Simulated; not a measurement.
This geometry of C5H13Al + H2 (21 atoms, charge 0, multiplicity 1) is a first-order saddle point.

Theory: RKS PBE/6-31G*.

```xyz
21
Properties=species:S:1:pos:R:3
Al 0.106 -0.482 -0.051
C -0.141 -0.380 2.104
H -1.179 -0.338 2.473
H 0.478 -0.936 2.830
H 0.252 0.658 2.120
C 2.031 -0.323 -0.503
H 2.599 -1.037 0.124
H 2.194 -0.656 -1.547
C 2.602 1.100 -0.323
H 3.679 1.153 -0.571
H 2.088 1.835 -0.969
H 2.498 1.458 0.718
C -1.491 0.317 -0.915
H -2.393 -0.082 -0.412
H -1.499 1.405 -0.705
C -1.594 0.087 -2.438
H -2.488 0.571 -2.873
H -0.717 0.490 -2.975
H -1.656 -0.988 -2.685
H -0.244 -2.188 0.320
H -0.233 -1.582 1.191
```

Task: Which two structures does it join? (They come from a converged band through this point; their orientation in space is the band's.)

Result: Bonds broken: Al1–C2, H20–H21. Bonds formed: Al1–H20, C2–H21. C5H13Al + H2 becomes C4H11Al + CH4.

First end point:

```xyz
21
Properties=species:S:1:pos:R:3
Al -0.063 0.319 0.116
C -0.159 0.609 2.077
H -1.081 0.202 2.529
H 0.703 0.172 2.612
H -0.147 1.693 2.307
C 1.689 0.359 -0.831
H 1.731 -0.506 -1.526
H 1.683 1.241 -1.507
C 2.955 0.390 0.049
H 3.885 0.428 -0.549
H 2.965 1.269 0.719
H 3.025 -0.503 0.697
C -1.747 0.120 -0.932
H -2.382 -0.639 -0.431
H -2.320 1.065 -0.818
C -1.601 -0.219 -2.428
H -2.578 -0.288 -2.944
H -1.005 0.541 -2.964
H -1.089 -1.187 -2.580
H 0.245 -2.597 0.298
H 0.184 -2.388 1.018
```

Last end point:

```xyz
21
Properties=species:S:1:pos:R:3
Al 0.263 -0.958 -0.501
C -0.181 -0.376 2.473
H -1.158 0.125 2.413
H 0.123 -0.484 3.526
H 0.580 0.234 1.958
C 2.147 -0.327 -0.577
H 2.740 -0.871 0.185
H 2.555 -0.691 -1.545
C 2.389 1.191 -0.459
H 3.458 1.457 -0.573
H 1.829 1.756 -1.225
H 2.066 1.583 0.523
C -1.291 0.195 -0.966
H -2.150 -0.064 -0.317
H -1.064 1.259 -0.763
C -1.708 0.029 -2.447
H -2.590 0.646 -2.703
H -0.900 0.329 -3.140
H -1.970 -1.017 -2.687
H 0.009 -2.545 -0.302
H -0.256 -1.389 2.038
```

Task: How far does it lie above each of them?

Result: 0.97 eV above the first and 1.35 eV above the second. This is the barrier of this one path; another mechanism may lie lower. The orbitals stay closed-shell, which can raise the energy where a bond breaks towards radicals; this wasn't checked here.

The run took 4.4 min on 4 threads of Arm Neoverse V2, with other jobs on the host, peak memory 0.2 GiB.
